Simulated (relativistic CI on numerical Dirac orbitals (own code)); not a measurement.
# Forbidden transitions in Cn LIV

Computed by Dirac-Coulomb-Breit CI, separate exchange-only KLI orbitals for each configuration, QED by a radiative potential, unscaled Slater integrals (own radial code, finite nucleus).

Configuration list (outside the closed core [Ar] 3d10): 4s2 4p6 4d10 4f13, 4s2 4p6 4d9 4f14, 4s2 4p6 4d10 4f12 5s, 4s2 4p6 4d10 4f11 5s2, 4s2 4p6 4d10 4f12 5p, 4s2 4p5 4d10 4f14, 4s2 4p6 4d10 4f11 5s 5p, 4s2 4p6 4d9 4f13 5s, 4s2 4p6 4d10 4f12 5d, 4s2 4p6 4d9 4f12 5s2, 4s2 4p6 4d10 4f11 5s 5d, 4s2 4p6 4d8 4f14 5s, 4s 4p6 4d10 4f14, 4s2 4p6 4d10 4f12 5f, 4s2 4p6 4d9 4f13 5p, 4s2 4p6 4d8 4f14 5p. Levels of other configurations are missing.

```tsv
λ vac (Å)	Lower	Upper	Type	A (s⁻¹)	log gf
13.837	4s2 4p6 4d10 4f13 2F°_5/2 [2]	4s2 4p6 4d10 4f11 5s2 2G°_7/2 [120]	E2	8.07e+04	-7.73
246.10	4s2 4p6 4d10 4f12 5s 4H_13/2 [3]	4s2 4p6 4d10 4f12 5s 2I_13/2 [18]	M1	1.45e+05	-4.73
256.76	4s2 4p6 4d10 4f12 5s 2H_11/2 [4]	4s2 4p6 4d10 4f12 5s 2I_11/2 [19]	M1	1.36e+05	-4.79
274.97	4s2 4p6 4d10 4f11 5s2 4I°_15/2 [67]	4s2 4p6 4d10 4f11 5s2 2K°_15/2 [103]	M1	3.43e+05	-4.21
290.97	4s2 4p6 4d10 4f12 5s 4F_5/2 [14]	4s2 4p6 4d10 4f12 5s 2D_3/2 [24]	M1	6.78e+05	-4.46
292.93	4s2 4p6 4d10 4f12 5s 2D_5/2 [7]	4s2 4p6 4d10 4f12 5s 4P_3/2 [20]	M1	2.77e+05	-4.85
306.96	4s2 4p6 4d10 4f12 5s 4H_11/2 [10]	4s2 4p6 4d10 4f12 5s 2H_9/2 [23]	M1	7.41e+05	-3.98
311.68	4s2 4p6 4d10 4f12 5s 4F_9/2 [5]	4s2 4p6 4d10 4f12 5s 2F_7/2 [15]	M1	3.25e+05	-4.42
319.14	4s2 4p6 4d10 4f12 5s 4H_9/2 [11]	4s2 4p6 4d10 4f12 5s 4H_7/2 [22]	M1	6.94e+05	-4.07
321.72	4s2 4p6 4d10 4f12 5s 4F_9/2 [5]	4s2 4p6 4d10 4f12 5s 2G_9/2 [13]	M1	2.61e+05	-4.39
325.56	4s2 4p6 4d10 4f13 2F°_7/2 [1]	4s2 4p6 4d10 4f13 2F°_5/2 [2]	M1	4.42e+05	-4.38
325.91	4s2 4p6 4d10 4f12 5s 4H_13/2 [3]	4s2 4p6 4d10 4f12 5s 4H_11/2 [10]	M1	6.50e+05	-3.91
327.15	4s2 4p6 4d10 4f12 5s 2F_7/2 [6]	4s2 4p6 4d10 4f12 5s 4F_5/2 [14]	M1	4.45e+05	-4.37
327.60	4s2 4p6 4d10 4f12 5s 4F_9/2 [5]	4s2 4p6 4d10 4f12 5s 4F_7/2 [12]	M1	1.41e+05	-4.74
330.55	4s2 4p6 4d10 4f12 5s 2D_5/2 [7]	4s2 4p6 4d10 4f12 5s 4P_5/2 [16]	M1	3.58e+05	-4.45
330.73	4s2 4p6 4d10 4f12 5s 2D_3/2 [8]	4s2 4p6 4d10 4f12 5s 4F_3/2 [17]	M1	3.63e+05	-4.62
331.68	4s2 4p6 4d10 4f12 5s 2G_9/2 [13]	4s2 4p6 4d10 4f12 5s 2H_9/2 [23]	M1	1.85e+05	-4.52
338.64	4s2 4p6 4d10 4f11 5s2 4I°_15/2 [67]	4s2 4p6 4d10 4f11 5s2 4I°_13/2 [95]	M1	7.77e+05	-3.73
341.00	4s2 4p6 4d10 4f12 5s 2F_7/2 [6]	4s2 4p6 4d10 4f12 5s 4F_7/2 [12]	M1	2.08e+05	-4.54
346.43	4s2 4p6 4d10 4f12 5s 2H_11/2 [4]	4s2 4p6 4d10 4f12 5s 4H_9/2 [11]	M1	5.69e+05	-3.99
```

Terms are leading LS components. Brackets give the number of a level in order of energy, since labels repeat. The list gives strong lines, with weight on those to low levels, among the lowest 200 of 1940 levels, so that lines to higher ones, which can be the strongest, are missing. Levels whose partners in the same complex of configurations lie outside the list can be far off, and so can their lines. Rates are taken at the computed energies, electric ones in the length gauge.

At this charge energies of transitions that change n are usually good to better than 1 %, and those within a shell (Δn = 0) to a few per cent.

LS names give the leading component of a level, which can be under half, so a name can repeat, a term be missing and a line seem to break the LS rules.

The run behind this took 1.4 s on one thread (processor not recorded).
